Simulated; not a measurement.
Results of a calculation; reference values are marked as such.
Md2+, configuration [Rn] 5f13 (the NIST ground configuration). Level of theory: scalar-relativistic Kohn-Sham, OLYP, spin-unpolarised, spherical densities, finite nucleus; Fermi nuclear charge, rms radius 5.89 fm (estimated from 0.836 A^(1/3) + 0.57 fm) (a radial shooting solver on a logarithmic mesh with Libxc functionals).

Normalised radial functions P(r) = r R(r), r in bohr:

```
   r/bohr * 4f, o 6p (the largest magnitude, 1.92, reaches the edge; | marks zero, & curves that meet)
 0.001194                             &
 0.001593                             &
 0.002142                             &
  0.00288                             &
 0.003841                             &
 0.005164                             *o
 0.006887                             *o
  0.00926                             *o
  0.01245                             * o
   0.0166                             * o
  0.02232                             * o
  0.02978                             * o
  0.04003                             |*o
  0.05382                             o *
  0.07178                           o |    *
  0.09651                          o  |         *
   0.1287                           o |               *
   0.1731                             | o                    *
   0.2327                             |    o                     *
   0.3103                             | o                      *
   0.4172                        o    |                *
   0.5565                      o      |        *
   0.7482                             o  *
    1.006                             |*       o
    1.342                             *            o
    1.804                             *          o
    2.406                             *     o
    3.235                             * o
    4.349                             &
```

4f: eigenvalue -609.54 eV, 0 radial nodes, <r> = 0.299 bohr, 90 % of the charge inside 0.458 bohr. 6p: eigenvalue -40.244 eV, 4 radial nodes at r = 0.0524, 0.149, 0.337, 0.747 bohr, <r> = 1.57 bohr, 90 % of the charge inside 2.27 bohr.

The calculation behind this needed 0.25 s (wall time) on one thread (processor not recorded).
